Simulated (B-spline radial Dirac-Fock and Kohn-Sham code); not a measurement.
## Photoemission from Am at 2610 eV, detector at θ = 30°, φ = 0°

System: neutral americium, 1s2 2s2 2p6 3s2 3p6 3d10 4s2 4p6 4d10 4f14 5s2 5p6 5d10 5f7 6s2 6p6 7s2. Model: Dirac-Hartree-Slater photoionisation with a Latter tail; cross sections with all multipoles, angular parameters from the dipole term and its interference with E2. Program: an atomic code on a B-spline grid. Thresholds are tabulated edges, those marked * orbital energies of the model. For linearly polarised light dσ/dΩ = σ/(4π) [1 + β P₂(cos θ) + (δ + γ cos²θ) sin θ cos φ], with θ from the polarisation vector and φ the angle between the beam and the projection of the electron momentum on the plane normal to the polarisation. The dipole factor is 1 + βP₂ and the non-dipole term is the rest of the bracket. Open shells are filled statistically over j.

Input of the calculation (task.json; shells as n, l, electrons):

```json
{"items": [{
  "Z": 95,
  "q": 0,
  "cfg": [[1, 0, 2], [2, 0, 2], [2, 1, 6], [3, 0, 2], [3, 1, 6], [3, 2, 10], [4, 0, 2], [4, 1, 6], [4, 2, 10], [4, 3, 14], [5, 0, 2], [5, 1, 6], [5, 2, 10], [5, 3, 7], [6, 0, 2], [6, 1, 6], [7, 0, 2]],
  "A": 243,
  "rrms": 5.9048,
  "do": "xps",
  "hv": [52.1, 60, 61.2, 73.5, 80, 90.7, 129.0, 130.0, 200, 266.0, 393.0, 400, 493.0, 635.0, 665.0, 800, 860.0, 864.0, 888.0, 1486.9, 2100.0, 2610.0, 4000, 4410.0, 5000.0, 5414.7, 8850.0, 9740.0, 10500.0, 10800.0],
  "edges": {"K": 124982.0, "L1": 23808.0, "L2": 22952.0, "L3": 18510.0, "M1": 6133.0, "M2": 5739.0, "M3": 4698.0, "M4": 4096.0, "M5": 3890.0, "N1": 1620.0, "N2": 1438.0, "N3": 1165.0, "N4": 880.0, "N5": 829.0, "N6": 461.0, "N7": 446.0, "O1": 365.0, "O2": 298.0, "O3": 219.0, "O4": 116.0, "O5": 106.0}
}]}
```

Command: `python xray2_run.py task.json out`

```csv
subshell,threshold (eV),σ (kb),β,γ,δ,dipole factor,non-dipole term,dσ/dΩ (kb/sr)
4s,1620.0,14.0,1.57,0.98,0.003,1.981,+0.368,2.62
4p1/2,1438.0,15.2,1.31,0.76,0.023,1.818,+0.297,2.56
4p3/2,1165.0,51.9,1.30,0.33,0.010,1.814,+0.128,8.02
4d3/2,880.0,69.4,1.10,-0.04,0.010,1.687,-0.011,9.25
4d5/2,829.0,99.2,1.27,-0.06,0.010,1.792,-0.018,14.0
4f5/2,461.0,67.8,1.06,0.27,0.100,1.664,+0.152,9.81
4f7/2,446.0,84.7,1.06,0.30,0.100,1.661,+0.161,12.3
5s,365.0,4.60,1.66,0.65,-0.002,2.041,+0.241,0.836
5p1/2,298.0,4.84,1.60,0.42,-0.013,2.000,+0.153,0.829
5p3/2,219.0,13.6,1.51,0.15,-0.006,1.945,+0.054,2.17
5d3/2,116.0,13.9,1.30,-0.05,0.012,1.812,-0.011,1.99
5d5/2,106.0,19.4,1.40,-0.04,0.011,1.878,-0.008,2.89
5f5/2,7.62*,3.12,1.13,0.33,0.093,1.703,+0.171,0.465
5f7/2,6.29*,3.79,1.11,0.36,0.094,1.694,+0.180,0.564
6s,54.53*,0.976,1.68,0.58,-0.002,2.051,+0.217,0.176
6p1/2,34.60*,0.866,1.64,0.36,-0.015,2.024,+0.127,0.148
6p3/2,23.31*,2.10,1.54,0.13,-0.007,1.964,+0.043,0.335
7s,5.29*,0.0817,1.68,0.57,-0.002,2.052,+0.214,0.0147
```
